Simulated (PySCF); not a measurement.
## Removal energies of Ds(74+) from EOM-IP-GCCSD

Reference: closed-shell Ds(74+), [Kr]; one electron is removed. Calculated with PySCF 2.14, two-component X2C-1e with screened spin-orbit coupling, an even-tempered Gaussian basis (17 s from 6.9 bohr⁻², ratio 2.6; 16 p from 9 bohr⁻², ratio 2.6; 11 d from 9 bohr⁻², ratio 2.6; 5 f from 9.2 bohr⁻², ratio 2.8); frozen [Ar] 3d10; the 110 highest virtual spinors dropped; of the others 74 kept and the rest restored at second order. No Breit or QED terms. Binding energies in eV.

```
level  Koopmans  second order  EOM-CCSD
4p1/2    6835.7        6834.1    6833.4
4p3/2    5993.3        5994.7    5994.8
```

For comparison, the ionisation energy of Ds(74+) is 5990 ± 90 eV (theoretical estimate listed by NIST; NIST Atomic Spectra Database, ionization energies).

Timing: the PySCF run behind this needed 2.2 s of wall time on one thread of Intel Xeon Platinum 8259CL. The host was shared with other jobs. Work shared with other runs, such as the integrals, isn't counted.
